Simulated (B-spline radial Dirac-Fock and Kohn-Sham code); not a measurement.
The computed values come from a B-spline atomic structure program: ΔSCF Dirac-Fock with Breit, self-energy and vacuum polarisation, finite nucleus, configuration average. Free neutral atoms.

**Question.** Order these X-ray lines by photon energy, lowest first.
A. Cf Mα1
B. Cd Lβ2
C. Ce Lℓ
D. Ta Lη
E. Dy Lγ5
F. Te Lβ1

**Answer.** B (3529.9 eV), A (3726.9 eV), F (4030.6 eV), C (4282.9 eV), E (8159.3 eV), D (8421.8 eV).

**Question.** Order these X-ray lines by photon energy, lowest first.
A. Ba Lβ4
B. Cs Lβ4
C. Sm Lβ4
D. V Kα1
E. Ge Kα2
F. Hf Lγ4

**Answer.** B (4651.5 eV), A (4854.9 eV), D (4950.7 eV), C (6197.2 eV), E (9854.3 eV), F (11246.3 eV).
